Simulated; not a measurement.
The numbers below are computed, except where a source is named.
Md III, configuration [Rn] 5f13. Level of theory: Dirac Kohn-Sham, BLYP, spin-unpolarised, spherical densities, finite nucleus; open shells are shared between the two j in proportion to 2j + 1; Fermi nuclear charge, rms radius 5.89 fm (estimated from 0.836 A^(1/3) + 0.57 fm) (a radial shooting solver on a logarithmic mesh with Libxc functionals).

Normalised radial functions P(r) = r R(r) (large component), r in bohr:

r           6s1/2    6p3/2    5f5/2
0.001034   0.0941   0.0018   0.0000
0.001391   0.1096   0.0030   0.0000
0.00187    0.1252   0.0051   0.0000
0.002513   0.1392   0.0086   0.0000
0.003379   0.1488   0.0142   0.0000
0.004507   0.1498   0.0228   0.0000
0.00606    0.1367   0.0364   0.0001
0.008147   0.1030   0.0564   0.0001
0.01095    0.0435   0.0838   0.0004
0.01473   -0.0410   0.1174   0.0011
0.0198    -0.1366   0.1507   0.0030
0.02662   -0.2091   0.1687   0.0080
0.03551   -0.2074   0.1486   0.0196
0.04774   -0.0880   0.0662   0.0467
0.06418    0.1283  -0.0747   0.1026
0.08629    0.2986  -0.2066   0.2034
0.116      0.2155  -0.2029   0.3513
0.156     -0.1468   0.0081   0.5041
0.2097    -0.4221   0.2731   0.5534
0.2797    -0.1777   0.2662   0.3743
0.376      0.4214  -0.1139  -0.0772
0.5056     0.5542  -0.4559  -0.6331
0.6797    -0.1297  -0.2578  -1.0006
0.9139    -0.9140   0.3654  -1.0192
1.229     -1.0609   0.8434  -0.7891
1.652     -0.6792   0.8658  -0.4993
2.203     -0.2748   0.5821  -0.2710
2.962     -0.0644   0.2612  -0.1203
3.983     -0.0079   0.0740  -0.0414
5.354     -0.0004   0.0114  -0.0096

6s1/2: eigenvalue -76.136 eV, 5 radial nodes at r = 0.0129, 0.0543, 0.140, 0.306, 0.651 bohr, <r> = 1.23 bohr, 90 % of the charge inside 1.76 bohr. 6p3/2: eigenvalue -36.641 eV, 4 radial nodes at r = 0.0554, 0.155, 0.350, 0.776 bohr, <r> = 1.66 bohr, 90 % of the charge inside 2.42 bohr. 5f5/2: eigenvalue -21.164 eV, 1 radial node at r = 0.360 bohr, <r> = 1.06 bohr, 90 % of the charge inside 1.71 bohr.

The run behind this took 0.28 s on one thread (processor not recorded).
